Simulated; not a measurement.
# What each rung costs, and what it gives

Saddle point of CH₇BO₂, closed shell (BH₃O₂ ([OH][BH][OH]) + CH₄ → CH₅BO₂ ([CH3][B]([OH])[OH]) + H₂; bonds formed: B1–C6, H2–H5; bonds broken: B1–H2, H5–C6), PBE0-D4/def2-TZVP structure:

B1  (0.465, 0.061, -0.312)
H2  (0.919, -1.145, -0.690)
O3  (0.109, 0.665, -1.533)
O4  (1.333, 0.652, 0.626)
H5  (0.045, -1.131, -0.094)
C6  (-0.965, -0.408, 0.633)
H7  (-0.276, 1.532, -1.390)
H8  (2.160, 0.911, 0.217)
H9  (-1.821, -0.753, 0.053)
H10  (-1.137, 0.623, 0.953)
H11  (-0.832, -1.007, 1.536)
(Å)

Barriers are electronic and count from the start structure reached by relaxing down the imaginary mode.

Computed with an electronic-structure code (basis: as named in each row); correlated methods freeze the cores. B3LYP uses VWN-RPA correlation. Extrapolation: Hartree–Fock as exp(−7.88 √X), correlation as X^−2.97.

Times are rough, for one single point on 4 threads of a shared host (Arm Neoverse V1).

The estimate by CCSD(T) at an estimated basis limit (MP2 extrapolated from triple and quadruple zeta, plus CCSD(T) − MP2 in triple zeta) is 63.01 kcal/mol.

```json
{"method": "HF", "basis": "STO-3G", "time (s)": "under 1", "barrier (kcal/mol)": "120.10", "method less estimate": "57.09"}
{"method": "PBE-D4", "basis": "STO-3G", "time (s)": "under 1", "barrier (kcal/mol)": "95.52", "method less estimate": "32.51"}
{"method": "SPW92", "basis": "def2-SVP", "time (s)": "under 1", "barrier (kcal/mol)": "40.11", "method less estimate": "-22.90"}
{"method": "B3LYP-D4", "basis": "6-31G", "time (s)": "under 1", "barrier (kcal/mol)": "68.44", "method less estimate": "5.43"}
{"method": "PBE-D4", "basis": "def2-SVP", "time (s)": "under 1", "barrier (kcal/mol)": "50.81", "method less estimate": "-12.19"}
{"method": "PBE0-D4", "basis": "def2-SVP", "time (s)": "under 1", "barrier (kcal/mol)": "54.29", "method less estimate": "-8.72"}
{"method": "SPW92", "basis": "def2-TZVPP", "time (s)": "under 1", "barrier (kcal/mol)": "43.35", "method less estimate": "-19.66"}
{"method": "PBE-D4", "basis": "def2-TZVPP", "time (s)": "1", "barrier (kcal/mol)": "53.64", "method less estimate": "-9.36"}
{"method": "BLYP-D4", "basis": "def2-TZVPP", "time (s)": "1", "barrier (kcal/mol)": "61.15", "method less estimate": "-1.85"}
{"method": "B3LYP-D4", "basis": "def2-TZVPP", "time (s)": "2", "barrier (kcal/mol)": "63.02", "method less estimate": "0.01"}
{"method": "BHLYP-D4", "basis": "def2-TZVPP", "time (s)": "2", "barrier (kcal/mol)": "67.42", "method less estimate": "4.41"}
{"method": "PBE0-D4", "basis": "def2-TZVPP", "time (s)": "2", "barrier (kcal/mol)": "56.77", "method less estimate": "-6.23"}
{"method": "CAM-B3LYP-D4", "basis": "def2-TZVPP", "time (s)": "2", "barrier (kcal/mol)": "63.39", "method less estimate": "0.38"}
{"method": "CCSD(T)", "basis": "def2-SVP", "time (s)": "3", "barrier (kcal/mol)": "64.99", "method less estimate": "1.98"}
{"method": "wB97M-V", "basis": "def2-SVP", "time (s)": "3", "barrier (kcal/mol)": "57.82", "method less estimate": "-5.19"}
{"method": "r2SCAN-D4", "basis": "def2-TZVPP", "time (s)": "3", "barrier (kcal/mol)": "56.83", "method less estimate": "-6.18"}
{"method": "r2SCAN0-D4", "basis": "def2-TZVPP", "time (s)": "3", "barrier (kcal/mol)": "58.98", "method less estimate": "-4.02"}
{"method": "PBE-QIDH", "basis": "def2-TZVPP", "time (s)": "3", "barrier (kcal/mol)": "59.94", "method less estimate": "-3.06"}
{"method": "RPA on PBE", "basis": "def2-TZVPP", "time (s)": "3", "barrier (kcal/mol)": "63.74", "method less estimate": "0.73"}
{"method": "B2PLYP", "basis": "def2-TZVPP", "time (s)": "3", "barrier (kcal/mol)": "64.24", "method less estimate": "1.23"}
{"method": "wB97X-V", "basis": "def2-TZVPP", "time (s)": "5", "barrier (kcal/mol)": "61.97", "method less estimate": "-1.04"}
{"method": "wB97M-V", "basis": "def2-TZVPP", "time (s)": "6", "barrier (kcal/mol)": "61.44", "method less estimate": "-1.56"}
{"method": "B97M-V", "basis": "def2-TZVPP", "time (s)": "6", "barrier (kcal/mol)": "59.54", "method less estimate": "-3.47"}
{"method": "MP2", "basis": "def2-QZVPP", "time (s)": "16", "barrier (kcal/mol)": "61.45", "method less estimate": "-1.56"}
{"method": "CCSD(T)", "basis": "def2-TZVPP", "time (s)": "72", "barrier (kcal/mol)": "63.16", "method less estimate": "0.15"}
```

All methods are single points on the PBE0-D4 structures.

The T1 diagnostic stays at or below 0.012.

Labels in which every atom is bracketed show which atoms are joined, not bond orders.
